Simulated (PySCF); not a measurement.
# BiAt and its ions

PBE; Bi def2-SVP with ECP60, At def2-SVP with ECP60; scalar-relativistic core potentials (PySCF 2.14). Neutral (UKS): triplet (π ↑↑), Re = 2.902 Å, ωe = 144 cm⁻¹, De = 2.31 eV, HOMO -4.92 eV, LUMO -3.66 eV.

BiAt⁺ (UKS): doublet (π ↑), Re = 2.793 Å, ωe = 169 cm⁻¹. The energies at the minima are -477.19656 hartree for BiAt and -476.91446 for BiAt⁺.

(1) Work out the adiabatic ionisation energy, without and with harmonic zero-point energies (1 hartree = 27.2114 eV, 1 eV = 8065.5 cm⁻¹), and the change of the bond length.

Spin–orbit coupling is left out, which matters for elements this heavy, above all for dissociation energies. States were picked by a PBE0 search and need not be the measured ground states.

Answers

(1) At PBE: 0.28210 hartree = 7.676 eV between the minima; the zero-point term (169.0 − 144.0)/2 cm⁻¹ = +0.002 eV makes it 7.678 eV. Re changes by -10.9 pm against the neutral. The electron leaves a π orbital, and the shorter bond of the ion fits an antibonding orbital, or a change in how ionic the bond is.
